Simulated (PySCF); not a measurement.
The aim was a calculation of C5H5N, charge -1, doublet (typed; the unrestricted solution is spin-contaminated), at a GFN2-xTB geometry (a state made from the parent by changing its charge; the spin is typed, not shown lowest) (in this run its highest filled SCF level lies above zero, so its values depend strongly on the basis, on diffuse functions most of all) with MP2/STO-3G run with PySCF.

Here is a job for PySCF.
```python
from pyscf import gto, scf, mp

mol = gto.M(
    atom='''
C 
C  1 1.423227
C  2 1.359018 1 120.055698
N  3 1.375785 2 125.910670 1 -0.000000
C  4 1.375785 3 112.855866 2 0.000001
C  5 1.359018 4 125.910669 3 -0.000001
H  1 1.083533 2 122.394300 3 -180.000000
H  2 1.090525 3 120.192635 4 180.000000
H  3 1.092988 2 120.390725 8 -0.000000
H  5 1.092988 6 120.390726 1 180.000000
H  6 1.090525 5 120.192636 10 -0.000001
''',
    basis='sto-3g',
    charge=-1,
    spin=1,
    verbose=4,
)

mf = scf.UHF(mol)
mf.kernel()

pt = mp.MP2(mf, frozen=12)
pt.kernel()
print('E(MP2) = %.10f' % pt.e_tot)
mf.analyze()
```

What the program printed (banner, timings and long lists left out):

```
PySCF version 2.14.0

[INPUT] verbose = 4
[INPUT] num. atoms = 11
[INPUT] num. electrons = 43
[INPUT] charge = -1
[INPUT] spin (= nelec alpha-beta = 2S) = 1
[INPUT] symmetry False subgroup None
[INPUT] Mole.unit = angstrom
[INPUT] Symbol           X                Y                Z      unit          X                Y                Z       unit  Magmom
[...]
nuclear repulsion = 204.608239637998
number of shells = 23
number of NR pGTOs = 105
number of NR cGTOs = 35
basis = sto-3g
ecp = {}

******** <class 'pyscf.scf.uhf.UHF'> ********
method = UHF
initial guess = minao
damping factor = 0
level_shift factor = 0
DIIS = <class 'pyscf.scf.diis.CDIIS'>
diis_start_cycle = 1
diis_space = 8
diis_damp = 0
SCF conv_tol = 1e-09
SCF conv_tol_grad = None
SCF max_cycles = 50
direct_scf = True
direct_scf_tol = 1e-13
number electrons alpha = 22  beta = 21
Set gradient conv threshold to 3.16228e-05
init E= -245.308340560666

cycle= 1 E= -243.345342514517  delta_E= 1.96  |g|= 0.344  |ddm|= 3.37
cycle= 2 E= -243.4335713506  delta_E= -0.0882  |g|= 0.13  |ddm|= 0.638
cycle= 3 E= -243.446089228917  delta_E= -0.0125  |g|= 0.0471  |ddm|= 0.22
cycle= 4 E= -243.449345428745  delta_E= -0.00326  |g|= 0.0234  |ddm|= 0.0981
cycle= 5 E= -243.450443360542  delta_E= -0.0011  |g|= 0.0127  |ddm|= 0.0603
cycle= 6 E= -243.45085281612  delta_E= -0.000409  |g|= 0.00507  |ddm|= 0.0463
cycle= 7 E= -243.450946166136  delta_E= -9.34e-05  |g|= 0.00347  |ddm|= 0.0226
cycle= 8 E= -243.451010815162  delta_E= -6.46e-05  |g|= 0.0031  |ddm|= 0.018
cycle= 9 E= -243.451095403781  delta_E= -8.46e-05  |g|= 0.00291  |ddm|= 0.0246
cycle= 10 E= -243.451202735835  delta_E= -0.000107  |g|= 0.00266  |ddm|= 0.0337
cycle= 11 E= -243.451454421198  delta_E= -0.000252  |g|= 0.00147  |ddm|= 0.112
cycle= 12 E= -243.451481879156  delta_E= -2.75e-05  |g|= 0.000757  |ddm|= 0.0243
cycle= 13 E= -243.451492276345  delta_E= -1.04e-05  |g|= 0.000253  |ddm|= 0.0244
cycle= 14 E= -243.451492535325  delta_E= -2.59e-07  |g|= 6.64e-05  |ddm|= 0.00403
cycle= 15 E= -243.451492541477  delta_E= -6.15e-09  |g|= 3.41e-05  |ddm|= 0.00175
cycle= 16 E= -243.451492553965  delta_E= -1.25e-08  |g|= 1.21e-05  |ddm|= 0.00108
cycle= 17 E= -243.451492554454  delta_E= -4.89e-10  |g|= 4.96e-06  |ddm|= 0.000117
Extra cycle  E= -243.451492554485  delta_E= -3.14e-11  |g|= 2.8e-06  |ddm|= 9.18e-06
converged SCF energy = -243.451492554485  <S^2> = 0.92483939  2S+1 = 2.1678002

******** <class 'pyscf.mp.ump2.UMP2'> ********
[...]
E(UMP2) = -243.615900217682  E_corr = -0.164407663196791
E(SCS-UMP2) = -243.61502464134  E_corr = -0.16353208685489
E(MP2) = -243.6159002177
Total Energy =                        -243.451492554485327
[...]
spin_pop of  1 C 2s       -0.03058
spin_pop of  1 C 2px      -0.03444
spin_pop of  1 C 2py      -0.21550
spin_pop of  1 C 2pz      -0.01710
spin_pop of  2 C 1s       -0.00001
spin_pop of  2 C 2s        0.01479
spin_pop of  2 C 2px       0.00984
spin_pop of  2 C 2py       0.19557
spin_pop of  2 C 2pz      -0.00004
spin_pop of  3 N 1s       -0.00001
spin_pop of  3 N 2s        0.02514
spin_pop of  3 N 2px       0.00364
spin_pop of  3 N 2py       0.47795
spin_pop of  3 N 2pz      -0.00267
spin_pop of  4 C 1s       -0.00001
spin_pop of  4 C 2s        0.01479
spin_pop of  4 C 2px      -0.00435
spin_pop of  4 C 2py       0.19557
spin_pop of  4 C 2pz       0.01414
spin_pop of  5 C 1s        0.00001
spin_pop of  5 C 2s       -0.03058
spin_pop of  5 C 2px      -0.01773
spin_pop of  5 C 2py      -0.21550
spin_pop of  5 C 2pz      -0.03381
spin_pop of  6 H 1s       -0.04263
spin_pop of  7 H 1s        0.01608
spin_pop of  8 H 1s       -0.01646
spin_pop of  9 H 1s       -0.01646
spin_pop of  10 H 1s        0.01608
 ** Mulliken Spin Density (per atom)  **
spin density of  0 C =      0.69428
spin density of  1 C =     -0.29761
spin density of  2 C =      0.22014
spin density of  3 N =      0.50406
spin density of  4 C =      0.22014
spin density of  5 C =     -0.29761
spin density of  6 H =     -0.04263
spin density of  7 H =      0.01608
spin density of  8 H =     -0.01646
spin density of  9 H =     -0.01646
spin density of  10 H =      0.01608
 ** Mulliken pop alpha/beta on meta-lowdin orthogonal AOs **
 ** Mulliken pop       alpha | beta **
[...]
In total            22.00000 | 21.00000
 ** Mulliken atomic charges   ( Nelec_alpha | Nelec_beta ) **
charge of  0C =     -0.16165  (     3.42797      2.73369 )
charge of  1C =     -0.10902  (     2.90570      3.20332 )
charge of  2C =     -0.05465  (     3.13740      2.91725 )
charge of  3N =     -0.37910  (     3.94158      3.43752 )
charge of  4C =     -0.05465  (     3.13740      2.91725 )
charge of  5C =     -0.10902  (     2.90570      3.20332 )
charge of  6H =     -0.02591  (     0.49164      0.53427 )
charge of  7H =     -0.02222  (     0.51915      0.50307 )
charge of  8H =     -0.03078  (     0.50716      0.52362 )
charge of  9H =     -0.03078  (     0.50716      0.52362 )
charge of  10H =     -0.02222  (     0.51915      0.50307 )

WARN: System has nonzero charge -1; the dipole moment is origin-dependent.
Location of origin: [0. 0. 0.]

Dipole moment(X, Y, Z, Debye): -4.81135,  0.00000, -7.58315
```

**Question.** Find the mistake and give the fix.

**Answer.** frozen counts orbitals, not electrons: 12 is the number of core electrons, so valence orbitals were frozen along with the C and N 1s cores. The run ends without an error, but with the wrong result: -243.61590 Eh against -243.75942 Eh for the correct input (90.1 kcal/mol). Signs: MP2 correlation energy -0.1644 Eh in place of -0.3079 Eh. Mend: give the number of core orbitals, or none as in the mended run.
```diff
-pt = mp.MP2(mf, frozen=12)
+pt = mp.MP2(mf)
 pt.kernel()
```
